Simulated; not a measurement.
Species: Es53+. Configuration: [Kr] 4d10. All-electron calculation, scalar-relativistic Kohn-Sham, PBEsol, spin-polarised, spherical densities, finite nucleus; Fermi nuclear charge, rms radius 5.85 fm (estimated from 0.836 A^(1/3) + 0.57 fm). Program: a radial shooting solver on a logarithmic mesh with Libxc functionals.

Normalised radial functions P(r) = r R(r), r in bohr:

r	4d
0.001037	0.0001
0.001319	0.0002
0.001676	0.0004
0.002131	0.0007
0.002688	0.0013
0.003417	0.0024
0.004343	0.0045
0.005521	0.0084
0.007019	0.0156
0.008852	0.0281
0.01125	0.0508
0.01431	0.0905
0.01819	0.1575
0.02293	0.2612
0.02916	0.4235
0.03706	0.6508
0.04712	0.9316
0.0599	1.2107
0.07554	1.3682
0.09603	1.2484
0.1221	0.6925
0.1552	-0.2851
0.1957	-1.3463
0.2488	-2.0631
0.3163	-2.0234
0.4021	-1.3600
0.5111	-0.6078
0.6446	-0.1764
0.8195	-0.0273

4d: eigenvalue -3293.2 eV, 1 radial node at r = 0.146 bohr, <r> = 0.286 bohr, 90 % of the charge inside 0.417 bohr.

The run behind this needed 0.18 s of wall time on one thread (processor not recorded).
